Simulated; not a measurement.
PBE against PBE0 for IrN. Each level is taken at its own relaxed geometries (where no basis is named, def2-TZVP with def2 ECPs; DFT functionals carry a dispersion term only where D3 is named).

The structure compared is the lowest at PBE0 among those that both levels reach and that pass the checks made (modes over 15 cm⁻¹, clear bonding, no singlet with degenerate open orbitals and, where defined, T1 under 0.022 for singlets or 0.03 for open shells and <S²> within 0.1 of the pure value). Its geometry at PBE:

```xyz
2

Ir     0.0137     0.0255    -0.8005
N     -0.0137    -0.0255     0.8005
```
Charge 0, spin multiplicity 1.

```tsv
quantity	PBE	r2SCAN	B3LYP (VWN5)	PBE0
triplet above singlet (kcal/mol)	21.6	16.7	19.3	…
quintet above singlet (kcal/mol)	45.2	32.5	37.9	…
mean N–Ir bond of the singlet (Å)	1.602	1.593	1.593	…
highest mode of the singlet (cm⁻¹)	1207	1238	1235	…
```

Q: Estimate the withheld PBE0 values from the levels shown.

A: 
- triplet above singlet (kcal/mol), PBE0: 17.4
- quintet above singlet (kcal/mol), PBE0: 33.6
- mean N–Ir bond of the singlet (Å), PBE0: 1.581
- highest mode of the singlet (cm⁻¹), PBE0: 1272

PBE − PBE0: triplet above singlet (kcal/mol) +4.2; quintet above singlet (kcal/mol) +11.6; mean N–Ir bond of the singlet (Å) +0.021; highest mode of the singlet (cm⁻¹) -65.

Energy differences are electronic, without zero-point terms. Open shells are unrestricted. Singlets are unrestricted at PBE, r2SCAN, B3LYP (VWN5), PBE0. Multiplicity 7 is left out (unconverged or unlike at the two levels, or too high above the lowest end found). The multiplicity alone is fixed; the levels may sit in different spatial states. CCSD(T) was run as well, but none of its ends passes the checks.

PBE0 is itself an approximate functional, so these are differences between two approximations. Differences are taken before rounding.
Like structures have the same bonds, angles within 12° and torsions within 30°; open shells and d-metal species must also agree within 0.045 Å and 12 % in the top mode, and such a diatomic may not be both longer by over 0.015 Å and stiffer by over 3 % at one level, to screen out the grossest mismatches of electronic state.
Spin–orbit coupling is left out, which matters for heavy atoms.
Bonds are judged by distance (1.2 times the sum of covalent radii, 1.32 for bridging hydrogen, 1.5 where pieces are held stiffly; atoms across a flat four-ring of two O, N, S or halogen bridges, and doubly bridged s-block atoms, are not joined).
